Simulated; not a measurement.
Reactions of BF2H3Sn, SMILES `F[B](F)[SnH3]`.

Gas-phase electronic energies from the program, PBE0-D4/def2-TZVP geometries. CCSD(T)/CBS adds triple-zeta CCSD(T) − MP2 to the extrapolated MP2 energy (def2 sets, frozen cores). This one scheme is used for every species. DFT in def2-TZVPP. def2 core potentials past Kr. For Sn outer-core shells are correlated without core-valence functions, which leaves a few kJ/mol of doubt a bond. One conformer a species, not always the lowest.

| reaction | CCSD(T)/CBS(def2) (kJ/mol) |
| --- | --- |
| `F[B](F)[SnH3]` + `[CH3][Sn]([Cl])([Cl])[Cl]` → `C[B](F)[SnH3]` + `[F][Sn]([Cl])([Cl])[Cl]` | ? |
| `F[B](F)[SnH3]` + `C=COC=O` → `O=C[O][SnH3]` + `C=CB(F)F` | ? |
| `F[B](F)[SnH3]` + silanol → `FB(F)O[SiH3]` + `[SnH4]` | ? |
| `F[B](F)[SnH3]` + `O=CO` → `O=C[O][SnH3]` + `FBF` | -65 |
| `F[B](F)[SnH3]` + NH₃ → `NB(F)F` + `[SnH4]` | -120 |
| `F[B](F)[SnH3]` + `CSCN` → `NB(F)F` + `CS[CH2][SnH3]` | -175 |
| `F[B](F)[SnH3]` + `FCS` → `FC[S][SnH3]` + `FBF` | -76 |
| `F[B](F)[SnH3]` + H₂ → `[SnH4]` + `FBF` | -32 |
| `F[B](F)[SnH3]` + `NC(F)O[SiH3]` → `N[CH](F)[SnH3]` + `FB(F)O[SiH3]` | -142 |
| `F[B](F)[SnH3]` + `C=[C](O)[AlH2]` → `C=[C]([AlH2])[SnH3]` + `OB(F)F` | -198 |

(1) Fill in the missing values. (An estimate is asked.)

Largest T1 diagnostic: 0.017, for `O=C[O][SnH3]`.

Answers

(1) Computed: `F[B](F)[SnH3]` + `[CH3][Sn]([Cl])([Cl])[Cl]` → `C[B](F)[SnH3]` + `[F][Sn]([Cl])([Cl])[Cl]`: +113.9 kJ/mol; `F[B](F)[SnH3]` + `C=COC=O` → `O=C[O][SnH3]` + `C=CB(F)F`: -162.8 kJ/mol; `F[B](F)[SnH3]` + silanol → `FB(F)O[SiH3]` + `[SnH4]`: -140.0 kJ/mol.

Wall times of runs on species here (2 to 12 atoms): PBE0-D4/def2-TZVPP single point (24 runs), 0.05 to 4 s each on 2 to 4 threads; CCSD(T)/def2-TZVPP single point (24 runs), 0.1 s to 7.8 min each on 2 to 4 threads, plus one NVIDIA H100 GPU for one of the runs. They ran on various AMD EPYC, Arm Neoverse and Intel Xeon processors (where recorded). Some hosts and some GPUs were shared, so the times are rough. The program was a development build.
